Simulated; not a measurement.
Neutral dubnium, 105 electrons, occupied as [Rn] 5f14 6d3 7s2. Calculated with a radial shooting solver on a logarithmic mesh with Libxc functionals: scalar-relativistic Kohn-Sham, PBE, spin-unpolarised, spherical densities, point nucleus.

Normalised radial functions P(r) = r R(r), r in bohr:

r	5d	6s
0.001981	0.0003	0.1500
0.002325	0.0005	0.1572
0.002728	0.0008	0.1629
0.003176	0.0012	0.1662
0.003727	0.0017	0.1669
0.004373	0.0026	0.1637
0.005132	0.0040	0.1555
0.005975	0.0058	0.1423
0.007011	0.0087	0.1215
0.008228	0.0130	0.0929
0.009656	0.0193	0.0559
0.01133	0.0284	0.0109
0.01319	0.0408	-0.0383
0.01548	0.0590	-0.0941
0.01817	0.0844	-0.1496
0.02132	0.1189	-0.1983
0.02482	0.1620	-0.2305
0.02912	0.2196	-0.2404
0.03418	0.2900	-0.2168
0.04011	0.3711	-0.1537
0.04707	0.4566	-0.0522
0.05479	0.5316	0.0696
0.0643	0.5868	0.2017
0.07546	0.5952	0.3032
0.08855	0.5318	0.3349
0.1031	0.3875	0.2729
0.121	0.1441	0.1073
0.142	-0.1693	-0.1252
0.1666	-0.4950	-0.3466
0.1955	-0.7468	-0.4587
0.2276	-0.8322	-0.3941
0.2671	-0.6961	-0.1382
0.3134	-0.3225	0.2272
0.3678	0.2161	0.5449
0.4282	0.7563	0.6537
0.5025	1.2069	0.4812
0.5897	1.4247	0.0545
0.692	1.3837	-0.4732
0.812	1.1470	-0.9147
0.9453	0.8404	-1.1353
1.109	0.5290	-1.1305
1.302	0.2889	-0.9419
1.528	0.1357	-0.6711
1.779	0.0569	-0.4231
2.087	0.0190	-0.2242
2.449	0.0052	-0.1011
2.874	0.0011	-0.0382
3.373	0.0002	-0.0118
3.927	0.0000	-0.0031
4.608	0.0000	-0.0006
5.407	0.0000	-0.0001
6.346	0.0000	0.0000
7.387	0.0000	0.0000
8.669	0.0000	0.0000
10.17	0.0000	0.0000

5d: eigenvalue -181.14 eV, 2 radial nodes at r = 0.131, 0.346 bohr, <r> = 0.675 bohr, 90 % of the charge inside 0.977 bohr. 6s: eigenvalue -84.363 eV, 5 radial nodes at r = 0.0117, 0.0504, 0.131, 0.284, 0.600 bohr, <r> = 1.11 bohr, 90 % of the charge inside 1.57 bohr.

Run time: the calculation behind this took 0.17 s of wall time on one thread (processor not recorded).
